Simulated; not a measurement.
Species: Ir3+. Configuration: [Xe] 4f14 5d6.

Method: Dirac Kohn-Sham, BLYP, spin-unpolarised, spherical densities, finite nucleus; open shells fill j = l - 1/2 first; Fermi nuclear charge, rms radius 5.4032 fm; computed with a radial shooting solver on a logarithmic mesh with Libxc functionals.

Energy parts (hartree):
total: -17853.5074
kinetic: 20334.6398
electron-nucleus: -44712.7214
Hartree: 6873.5157
exchange-correlation: -348.9415

Orbitals (lengths in bohr, moments of r in powers of bohr; r(max) is where P^2 peaks):
\begin{tabular}{lrrrr}
orbital & occ. & eigenvalue (hartree) & r(max) & small-component weight \\ \hline
1s1/2 & 2 & -2793.752 & 0.01082 & 8.50e-02 \\
2s1/2 & 2 & -489.3402 & 0.06251 & 1.94e-02 \\
2p1/2 & 2 & -468.9536 & 0.04620 & 1.95e-02 \\
2p3/2 & 4 & -409.1268 & 0.05335 & 1.74e-02 \\
3s1/2 & 2 & -115.3163 & 0.1759 & 6.44e-03 \\
3p1/2 & 2 & -106.1490 & 0.1644 & 6.39e-03 \\
3p3/2 & 4 & -93.05037 & 0.1790 & 5.79e-03 \\
3d3/2 & 4 & -77.68578 & 0.1397 & 5.68e-03 \\
3d5/2 & 6 & -74.85469 & 0.1437 & 5.52e-03 \\
4s1/2 & 2 & -25.49203 & 0.3977 & 2.16e-03 \\
4p1/2 & 2 & -21.61875 & 0.3964 & 2.07e-03 \\
4p3/2 & 4 & -18.51909 & 0.4268 & 1.84e-03 \\
4d3/2 & 4 & -12.15676 & 0.4210 & 1.64e-03 \\
4d5/2 & 6 & -11.58140 & 0.4305 & 1.58e-03 \\
5s1/2 & 2 & -4.73298 & 0.8910 & 5.22e-04 \\
5p1/2 & 2 & -3.51105 & 0.9458 & 4.43e-04 \\
4f5/2 & 6 & -3.48886 & 0.3925 & 1.20e-03 \\
4f7/2 & 8 & -3.37413 & 0.3972 & 1.17e-03 \\
5p3/2 & 4 & -3.00490 & 1.026 & 3.78e-04 \\
5d3/2 & 4 & -1.37454 & 1.255 & 2.15e-04 \\
5d5/2 & 2 & -1.32175 & 1.291 & 2.03e-04 \\
\end{tabular}

The highest occupied level is 5d5/2 at -35.967 eV. The density falls to 0.001 e/bohr^3 at r = 3.38 bohr. Summed over all electrons, <r^2> = 37.38 bohr^2, which gives a Langevin (diamagnetic) susceptibility term of -29.6 x 10^-6 cm^3/mol. For comparison, the ionisation energy in NIST's Atomic Spectra Database is 40 eV (theoretical). In exact Kohn-Sham theory the highest level is minus the ionisation energy, but local and semilocal functionals leave it too shallow, through self-interaction and a potential that decays too fast; potentials with the right tail come closer. The electron density at the nucleus is 1.821e+06 e/bohr^3.

Beside tabulated values, note that spin-unpolarised runs miss the spin-polarisation part of the exchange energy of open shells.

Timing: the calculation behind this needed 0.22 s (wall time) on one thread (processor not recorded).
